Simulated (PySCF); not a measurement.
C2H6Cl2Sn, charge -1, doublet, at a GFN2-xTB geometry (such geometries of metal compounds can be far from the true shape) (a state made from the parent by changing its charge; the spin is typed, not shown lowest) (all electrons, no relativity) (in this run its highest filled SCF level lies above zero, so its values depend strongly on the basis, on diffuse functions most of all). Base run: HF/STO-3G in PySCF.

The PySCF input:
```python
from pyscf import gto, scf

mol = gto.Mole()
mol.atom = '''
    C     1.763729   -1.736626    0.071301
    Sn   -0.016285   -0.135629   -0.030061
    C    -1.936907   -1.436715   -0.671809
    Cl    0.547894    1.482327   -1.993340
    Cl   -0.405078    0.673478    2.413983
    H     1.468168   -2.532322    0.746418
    H     2.672019   -1.265245    0.431347
    H     1.923796   -2.132566   -0.925569
    H    -2.685111   -0.797547   -1.127975
    H    -2.344992   -1.911674    0.213053
    H    -1.608434   -2.187863   -1.382121
'''
mol.basis = 'sto-3g'
mol.charge = -1
mol.spin = 1
mol.verbose = 4
mol.build()

mf = scf.UHF(mol)
mf.kernel()
mf.analyze()
```

Each row names what was changed in the base input (with any setting that the change needs).

| change | ΔE vs base (eV) | <S^2> | SCF cycles | outcome |
|---|---|---|---|---|
| base | 0.00 | 0.759 | 13 | converged |
| charge = 0; multiplicity = 1 | -2.62 | 0.000 | 10 | converged |
| charge = -1; multiplicity = 4; reference = restricted open-shell | - | - | 50 | not converged |
| reference = restricted open-shell | 0.04 | 0.750 | 9 | converged |
| charge = -1; multiplicity = 6 | 14.45 | 8.765 | 36 | converged |
| charge = 0; multiplicity = 3 | 2.32 | 2.136 | 19 | converged |
| charge = -2; multiplicity = 1 | 10.35 | 0.000 | 9 | converged |
| charge = 0; multiplicity = 3; reference = restricted open-shell | 2.92 | 2.000 | 20 | converged |
| charge = 1; multiplicity = 2; reference = restricted open-shell | 5.85 | 0.750 | 15 | converged |
| charge = -1; multiplicity = 4 | 8.17 | 3.826 | 26 | converged |
| charge = 1; multiplicity = 2 | 5.39 | 0.902 | 14 | converged |
| charge = -1; multiplicity = 6; reference = restricted open-shell | - | - | 50 | not converged |

Open shells are given as the SCF converged; they aren't shown to be the lowest states, and a large step between rows can be another state.

All states are at the same geometry, so the differences are vertical. Another spin state of an ion may lie lower. Anions depend strongly on diffuse functions, and one that lies above the neutral species isn't bound at this level. A row whose <S^2> is well above S(S+1) is a mixture of spin states.
